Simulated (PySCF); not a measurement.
PySCF input for Si(OSiH3)(F)(Me)2 (C2H9FOSi2), SMILES [SiH3]O[Si](F)(C)C, PBE/def2-TZVP. Geometry optimised at ωB97X-D3(BJ)/def2-SVP. The values are those of a single conformer.

```python
import numpy as np
from pyscf import gto, scf, dft, lo
from pyscf.data import radii
from pyscf.prop.polarizability import rks as pol

mol = gto.M(
    atom='''
    C    -1.66819807   -1.61276612   -0.70156226
    Si   -0.74609046   -0.08696431   -0.19288698
    C    -1.58208420    0.91687229    1.12900293
    F    -0.57286144    0.87961018   -1.50130320
    O     0.77905805   -0.51372738    0.28613093
    Si    2.25754204    0.19832701    0.54665046
    H    -2.67773988   -1.36261231   -1.06415505
    H    -1.13109275   -2.13759027   -1.50688974
    H    -1.76879362   -2.30473178    0.14972195
    H    -0.99541227    1.81985169    1.36175916
    H    -1.68923850    0.33027312    2.05550258
    H    -2.58595071    1.23705532    0.80750552
    H     3.04211843    0.24760232   -0.71803328
    H     2.07519904    1.58750569    1.06346211
    H     2.99557060   -0.60774121    1.55647548
    ''',
    basis='def2-TZVP',
    charge=0,
    spin=0,
    max_memory=1600,
    verbose=4,
)
mf = dft.RKS(mol, xc='pbe').density_fit(auxbasis='def2-universal-jkfit')
mf.grids.level = 3
mf.conv_tol = 1e-10
mf.max_cycle = 100
mf.kernel()
mf.analyze()

# [left out here: the lines that compute and print the populations, bond orders and multipoles]
```

Program output:

```
[...]
MO #234 energy= 6.75143776885102   occ= 0
MO #235 energy= 6.7531333186333    occ= 0
MO #236 energy= 6.7810392357196    occ= 0
MO #237 energy= 6.79463501522632   occ= 0
MO #238 energy= 6.83356327231775   occ= 0
MO #239 energy= 6.85186395615524   occ= 0
MO #240 energy= 6.93076076971496   occ= 0
MO #241 energy= 7.14475087821314   occ= 0
MO #242 energy= 8.21240087511274   occ= 0
MO #243 energy= 8.21480267014001   occ= 0
MO #244 energy= 8.45829185343084   occ= 0
MO #245 energy= 8.46269770979494   occ= 0
MO #246 energy= 8.61446365383493   occ= 0
MO #247 energy= 10.950887516763    occ= 0
MO #248 energy= 11.894809897863    occ= 0
MO #249 energy= 21.9235600803027   occ= 0
MO #250 energy= 21.9435359598105   occ= 0
MO #251 energy= 43.2867658227158   occ= 0
MO #252 energy= 56.5158225657224   occ= 0
 ** Mulliken pop on meta-lowdin orthogonal AOs  **
 ** Mulliken pop  **
pop of  0 C 1s            1.99985
pop of  0 C 2s            1.08889
pop of  0 C 3s            0.00184
pop of  0 C 4s            0.00319
pop of  0 C 5s            0.00026
pop of  0 C 2px           1.16610
pop of  0 C 2py           1.21276
pop of  0 C 2pz           1.14866
pop of  0 C 3px           0.00175
pop of  0 C 3py           0.00181
pop of  0 C 3pz           0.00199
pop of  0 C 4px           0.00045
pop of  0 C 4py           0.00051
pop of  0 C 4pz           0.00030
pop of  0 C 3dxy          0.00107
pop of  0 C 3dyz          0.00100
pop of  0 C 3dz^2         0.00088
pop of  0 C 3dxz          0.00085
pop of  0 C 3dx2-y2       0.00068
pop of  0 C 4dxy          0.00017
pop of  0 C 4dyz          0.00052
pop of  0 C 4dz^2         0.00011
pop of  0 C 4dxz          0.00023
pop of  0 C 4dx2-y2       0.00044
pop of  0 C 4f-3          0.00009
pop of  0 C 4f-2          0.00061
pop of  0 C 4f-1          0.00067
pop of  0 C 4f+0          0.00006
pop of  0 C 4f+1          0.00008
pop of  0 C 4f+2          0.00049
pop of  0 C 4f+3          0.00044
pop of  1 Si 1s           1.99998
pop of  1 Si 2s           1.99958
pop of  1 Si 3s           0.87571
pop of  1 Si 4s           0.00529
pop of  1 Si 5s           0.00052
pop of  1 Si 2px          1.99980
pop of  1 Si 2py          1.99980
pop of  1 Si 2pz          1.99979
pop of  1 Si 3px          0.53896
pop of  1 Si 3py          0.60748
pop of  1 Si 3pz          0.53210
pop of  1 Si 4px          0.00631
pop of  1 Si 4py          0.00981
pop of  1 Si 4pz          0.01080
pop of  1 Si 5px          0.00232
pop of  1 Si 5py          0.00184
pop of  1 Si 5pz          0.00187
pop of  1 Si 6px          0.00024
pop of  1 Si 6py          0.00020
pop of  1 Si 6pz          0.00019
pop of  1 Si 3dxy         0.01158
pop of  1 Si 3dyz         0.00804
pop of  1 Si 3dz^2        0.01043
pop of  1 Si 3dxz         0.01282
pop of  1 Si 3dx2-y2      0.00795
pop of  1 Si 4dxy         0.00344
pop of  1 Si 4dyz         0.00453
pop of  1 Si 4dz^2        0.00311
pop of  1 Si 4dxz         0.00291
pop of  1 Si 4dx2-y2      0.00296
pop of  1 Si 4f-3         0.00053
pop of  1 Si 4f-2         0.00099
pop of  1 Si 4f-1         0.00060
pop of  1 Si 4f+0         0.00071
pop of  1 Si 4f+1         0.00072
pop of  1 Si 4f+2         0.00042
pop of  1 Si 4f+3         0.00065
pop of  2 C 1s            1.99985
pop of  2 C 2s            1.09100
pop of  2 C 3s            0.00185
pop of  2 C 4s            0.00301
pop of  2 C 5s            0.00025
pop of  2 C 2px           1.16200
pop of  2 C 2py           1.17344
pop of  2 C 2pz           1.19491
pop of  2 C 3px           0.00157
pop of  2 C 3py           0.00207
pop of  2 C 3pz           0.00199
pop of  2 C 4px           0.00031
pop of  2 C 4py           0.00036
pop of  2 C 4pz           0.00048
pop of  2 C 3dxy          0.00097
pop of  2 C 3dyz          0.00135
pop of  2 C 3dz^2         0.00069
pop of  2 C 3dxz          0.00082
pop of  2 C 3dx2-y2       0.00066
pop of  2 C 4dxy          0.00030
pop of  2 C 4dyz          0.00026
pop of  2 C 4dz^2         0.00046
pop of  2 C 4dxz          0.00016
pop of  2 C 4dx2-y2       0.00029
pop of  2 C 4f-3          0.00016
pop of  2 C 4f-2          0.00054
pop of  2 C 4f-1          0.00082
pop of  2 C 4f+0          0.00011
pop of  2 C 4f+1          0.00008
pop of  2 C 4f+2          0.00025
pop of  2 C 4f+3          0.00044
pop of  3 F 1s            1.99995
pop of  3 F 2s            1.85108
pop of  3 F 3s            0.00222
pop of  3 F 4s            0.00052
pop of  3 F 5s            0.00006
pop of  3 F 2px           1.91509
pop of  3 F 2py           1.87588
pop of  3 F 2pz           1.83523
pop of  3 F 3px           0.00203
pop of  3 F 3py           0.00203
pop of  3 F 3pz           0.00148
pop of  3 F 4px           0.00012
pop of  3 F 4py           0.00041
pop of  3 F 4pz           0.00065
pop of  3 F 3dxy          0.00065
pop of  3 F 3dyz          0.00289
pop of  3 F 3dz^2         0.00195
pop of  3 F 3dxz          0.00115
pop of  3 F 3dx2-y2       0.00076
pop of  3 F 4dxy          0.00011
pop of  3 F 4dyz          0.00054
pop of  3 F 4dz^2         0.00033
pop of  3 F 4dxz          0.00020
pop of  3 F 4dx2-y2       0.00013
pop of  3 F 4f-3          0.00001
pop of  3 F 4f-2          0.00004
pop of  3 F 4f-1          0.00010
pop of  3 F 4f+0          0.00004
pop of  3 F 4f+1          0.00002
pop of  3 F 4f+2          0.00005
pop of  3 F 4f+3          0.00001
pop of  4 O 1s            1.99993
pop of  4 O 2s            1.62349
pop of  4 O 3s            0.00136
pop of  4 O 4s            0.00100
pop of  4 O 5s            0.00012
pop of  4 O 2px           1.55253
pop of  4 O 2py           1.78957
pop of  4 O 2pz           1.80194
pop of  4 O 3px           0.00141
pop of  4 O 3py           0.00503
pop of  4 O 3pz           0.00511
pop of  4 O 4px           0.00200
pop of  4 O 4py           0.00077
pop of  4 O 4pz           0.00060
pop of  4 O 3dxy          0.00216
pop of  4 O 3dyz          0.00135
pop of  4 O 3dz^2         0.00137
pop of  4 O 3dxz          0.00063
pop of  4 O 3dx2-y2       0.00197
pop of  4 O 4dxy          0.00031
pop of  4 O 4dyz          0.00020
pop of  4 O 4dz^2         0.00025
pop of  4 O 4dxz          0.00012
pop of  4 O 4dx2-y2       0.00027
pop of  4 O 4f-3          0.00037
pop of  4 O 4f-2          0.00008
pop of  4 O 4f-1          0.00004
pop of  4 O 4f+0          0.00019
pop of  4 O 4f+1          0.00030
pop of  4 O 4f+2          0.00024
pop of  4 O 4f+3          0.00029
pop of  5 Si 1s           1.99998
pop of  5 Si 2s           1.99955
pop of  5 Si 3s           1.04679
pop of  5 Si 4s           0.00454
pop of  5 Si 5s           0.00034
pop of  5 Si 2px          1.99978
pop of  5 Si 2py          1.99979
pop of  5 Si 2pz          1.99979
pop of  5 Si 3px          0.55129
pop of  5 Si 3py          0.77585
pop of  5 Si 3pz          0.84281
pop of  5 Si 4px          0.00832
pop of  5 Si 4py          0.01088
pop of  5 Si 4pz          0.01018
pop of  5 Si 5px          0.00162
pop of  5 Si 5py          0.00091
pop of  5 Si 5pz          0.00063
pop of  5 Si 6px          0.00018
pop of  5 Si 6py          0.00010
pop of  5 Si 6pz          0.00008
pop of  5 Si 3dxy         0.00794
pop of  5 Si 3dyz         0.00607
pop of  5 Si 3dz^2        0.00494
pop of  5 Si 3dxz         0.01387
pop of  5 Si 3dx2-y2      0.01082
pop of  5 Si 4dxy         0.00171
pop of  5 Si 4dyz         0.00130
pop of  5 Si 4dz^2        0.00101
pop of  5 Si 4dxz         0.00258
pop of  5 Si 4dx2-y2      0.00198
pop of  5 Si 4f-3         0.00052
pop of  5 Si 4f-2         0.00035
pop of  5 Si 4f-1         0.00007
pop of  5 Si 4f+0         0.00016
pop of  5 Si 4f+1         0.00071
pop of  5 Si 4f+2         0.00066
pop of  5 Si 4f+3         0.00015
pop of  6 H 1s            0.85404
pop of  6 H 2s            0.00353
pop of  6 H 3s            0.00234
pop of  6 H 2px           0.00047
pop of  6 H 2py           0.00012
pop of  6 H 2pz           0.00010
pop of  7 H 1s            0.84969
pop of  7 H 2s            0.00415
pop of  7 H 3s            0.00244
pop of  7 H 2px           0.00016
pop of  7 H 2py           0.00019
pop of  7 H 2pz           0.00028
pop of  8 H 1s            0.85291
pop of  8 H 2s            0.00343
pop of  8 H 3s            0.00233
pop of  8 H 2px           0.00006
pop of  8 H 2py           0.00032
pop of  8 H 2pz           0.00033
pop of  9 H 1s            0.85264
pop of  9 H 2s            0.00372
pop of  9 H 3s            0.00242
pop of  9 H 2px           0.00017
pop of  9 H 2py           0.00039
pop of  9 H 2pz           0.00009
pop of  10 H 1s           0.85522
pop of  10 H 2s           0.00334
pop of  10 H 3s           0.00232
pop of  10 H 2px          0.00006
pop of  10 H 2py          0.00020
pop of  10 H 2pz          0.00045
pop of  11 H 1s           0.85411
pop of  11 H 2s           0.00348
pop of  11 H 3s           0.00234
pop of  11 H 2px          0.00045
pop of  11 H 2py          0.00011
pop of  11 H 2pz          0.00013
pop of  12 H 1s           1.08880
pop of  12 H 2s           0.00360
pop of  12 H 3s           0.00096
pop of  12 H 2px          0.00097
pop of  12 H 2py          0.00006
pop of  12 H 2pz          0.00316
pop of  13 H 1s           1.09877
pop of  13 H 2s           0.00320
pop of  13 H 3s           0.00105
pop of  13 H 2px          0.00032
pop of  13 H 2py          0.00329
pop of  13 H 2pz          0.00046
pop of  14 H 1s           1.08641
pop of  14 H 2s           0.00346
pop of  14 H 3s           0.00078
pop of  14 H 2px          0.00089
pop of  14 H 2py          0.00137
pop of  14 H 2pz          0.00180
 [note: PySCF takes these on meta-Lowdin orbitals]
 ** Mulliken atomic charges  **
charge of    0C =     -0.63671
charge of    1Si =      1.33500
charge of    2C =     -0.64142
charge of    3F =     -0.49571
charge of    4O =     -0.79500
charge of    5Si =      0.69174
charge of    6H =      0.13940
charge of    7H =      0.14309
charge of    8H =      0.14062
charge of    9H =      0.14057
charge of   10H =      0.13841
charge of   11H =      0.13937
charge of   12H =     -0.09755
charge of   13H =     -0.10709
charge of   14H =     -0.09471
Dipole moment(X, Y, Z, Debye): -0.94731, -0.64111,  1.16892
Mulliken charges [-0.4644  0.6093 -0.4775 -0.306  -0.3303  0.253   0.1335  0.1422  0.1341
  0.141   0.1333  0.1345 -0.03   -0.0408 -0.0319] spin [0. 0. 0. 0. 0. 0. 0. 0. 0. 0. 0. 0. 0. 0. 0.]
lowdin charges [-0.4273 -0.0227 -0.4309  0.0108  0.0285  0.1416  0.1366  0.1397  0.1381
  0.1386  0.137   0.1366 -0.0415 -0.0431 -0.042 ] spin [0. 0. 0. 0. 0. 0. 0. 0. 0. 0. 0. 0. 0. 0. 0.]
meta_lowdin charges [-0.6367  1.335  -0.6414 -0.4957 -0.795   0.6917  0.1394  0.1431  0.1406
  0.1406  0.1384  0.1394 -0.0975 -0.1071 -0.0947] spin [0. 0. 0. 0. 0. 0. 0. 0. 0. 0. 0. 0. 0. 0. 0.]
IAO charges [-0.7745  1.4971 -0.7793 -0.5277 -0.8489  0.8205  0.1674  0.1721  0.1688
  0.169   0.1665  0.1676 -0.131  -0.1407 -0.127 ] spin [0. 0. 0. 0. 0. 0. 0. 0. 0. 0. 0. 0. 0. 0. 0.]
bond order C1-Si2: Mayer 1.015, Wiberg (Lowdin) 1.191
bond order Si2-C3: Mayer 1.001, Wiberg (Lowdin) 1.183
bond order Si2-F4: Mayer 1.135, Wiberg (Lowdin) 1.648
bond order Si2-O5: Mayer 1.139, Wiberg (Lowdin) 1.519
bond order Si2-Si6: Mayer 0.066, Wiberg (Lowdin) 0.201
bond order O5-Si6: Mayer 1.170, Wiberg (Lowdin) 1.592
bond order C1-H7: Mayer 0.942, Wiberg (Lowdin) 0.894
bond order C1-H8: Mayer 0.945, Wiberg (Lowdin) 0.892
bond order C1-H9: Mayer 0.936, Wiberg (Lowdin) 0.892
bond order C3-H10: Mayer 0.945, Wiberg (Lowdin) 0.892
bond order C3-H11: Mayer 0.938, Wiberg (Lowdin) 0.894
bond order C3-H12: Mayer 0.941, Wiberg (Lowdin) 0.895
bond order Si6-H13: Mayer 0.937, Wiberg (Lowdin) 0.968
bond order Si6-H14: Mayer 0.934, Wiberg (Lowdin) 0.961
bond order Si6-H15: Mayer 0.941, Wiberg (Lowdin) 0.969
dipole / D [-0.9473 -0.6411  1.1689] traceless quadrupole (Buckingham) / D A [[ 4.0045  1.9667 -0.9566]
 [ 1.9667 -0.8519  3.2445]
 [-0.9566  3.2445 -3.1527]]
ESP charges [-0.893   1.1304 -0.8476 -0.3606 -0.4323  0.3004  0.2203  0.2224  0.2133
  0.2092  0.2031  0.2033 -0.0507 -0.0685 -0.0497]
Isotropic polarizability 78.1296161155
Polarizability anisotropy 11.8980463483
 [note: both in bohr^3; PySCF takes this anisotropy from the diagonal elements alone, so it depends on the axes. The off-diagonal elements (xy 1.53, xz 1.38, yz 4.78) make the rotation-invariant anisotropy larger]
```

The calculation finished and met its thresholds.

Cost: very roughly 2.9 core-minutes.
